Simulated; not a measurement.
`BN(B)C` + `C[SiH](O)F` → `BO[SiH](C)F` + `BNC`  (ligand exchange at a B–N bond)

Computed with an electronic-structure code on PBE0-D4/def2-TZVP structures; ΔE is electronic, products minus reactants. CCSD(T)/CBS adds triple-zeta CCSD(T) − MP2 to the extrapolated MP2 energy (def2 sets, frozen cores). This one scheme is used for every species. Functionals use def2-TZVPP. B3LYP here is the variant with VWN-RPA as its local correlation; programs differ in this. Each species was taken in one conformer, which may not be the lowest.

`BN(B)C`:

Cartesian coordinates in Å:
```
B 0.719 -0.877 0.989
N 0.076 -0.125 -0.027
B 0.135 -0.543 -1.383
C -0.659 1.096 0.307
H 0.654 -0.503 2.126
H 1.310 -1.868 0.687
H -0.417 0.113 -2.219
H 0.733 -1.537 -1.658
H -0.238 1.955 -0.219
H -0.606 1.283 1.379
H -1.708 1.005 0.019
```

`C[SiH](O)F`:

Cartesian coordinates in Å:
```
C 0.091 -1.121 0.264
Si -0.077 0.535 -0.546
O -0.588 1.702 0.478
F 1.362 0.922 -1.131
H 0.430 -1.868 -0.458
H -0.869 -1.450 0.671
H 0.817 -1.093 1.081
H -1.035 0.552 -1.669
H -0.131 1.822 1.311
```

`BO[SiH](C)F`:

```xyz
11

B    -0.711    0.464   -2.134
O    -0.446    0.646   -0.824
Si    0.674   -0.021    0.185
C    -0.115   -0.377    1.810
F     1.823    1.067    0.380
H    -1.582    1.122   -2.629
H    -0.087   -0.346   -2.768
H     1.289   -1.200   -0.468
H    -0.555    0.531    2.229
H    -0.908   -1.120    1.697
H     0.618   -0.765    2.520
```

`BNC`:

Z-matrix (Å, degrees):
```
C
N 1 1.444
H 1 1.090 2 109.0
H 1 1.094 2 111.6 3 119.5
H 1 1.094 2 111.6 3 -119.5
B 2 1.383 1 126.9 3 0.1
H 2 1.008 1 113.9 3 -179.9
H 6 1.197 2 118.8 1 180.0
H 6 1.199 2 118.9 1 -0.0
```

```
             level  ΔE (kJ/mol)  difference from CCSD(T)/CBS
           PBE0-D4        -40.7                         -2.3
           ωB97M-V        -40.8                         -2.4
               PBE        -43.4                         -5.0
              PBE0        -41.6                         -3.2
             B3LYP        -46.7                         -8.3
SCS-MP2/def2-TZVPP        -39.0                         -0.6
   CCSD/def2-TZVPP        -40.5                         -2.1
CCSD(T)/def2-TZVPP        -39.7                         -1.3
    MP2/def2-QZVPP        -35.8                          2.6
SCS-MP2/def2-QZVPP        -38.4                          0.0
       CCSD(T)/CBS        -38.4                            0
```

Largest T1 diagnostic among the species: 0.012.

In def2-TZVPP, CCSD(T) changes the Hartree–Fock value by +6.9 kJ/mol (the triples alone add +0.9 kJ/mol) and MP2 changes it by +10.3 kJ/mol.

CCSD(T)/CBS has its own doubt, a few kJ/mol and more with outer-core shells, so smaller differences from it don't rank the levels.

Wall-clock times of runs on species here (9 to 11 atoms): PBE0-D4/def2-TZVPP single point (4 runs), 0.85 to 2.5 s each on 2 to 4 threads; B97M-V/def2-TZVPP single point (3 runs), 2.5 to 7 s each on 2 to 4 threads; MP2/def2-QZVPP single point (3 runs), 4.6 to 18 s each on 2 to 4 threads; PBE0-D4/def2-TZVP relaxation (4 runs), 4.7 to 39 s each on 2 to 4 threads; CCSD(T)/def2-QZVPP single point, 36 s on one NVIDIA H100 GPU, with 2 threads; PBE0-D4/def2-TZVP vibrational analysis (3 runs), 28 s to 1.9 min each on 2 to 4 threads. They ran on AMD EPYC 7R13 or Arm Neoverse V2 (where recorded). Some hosts and some GPUs were shared with other jobs. The program was a development build.
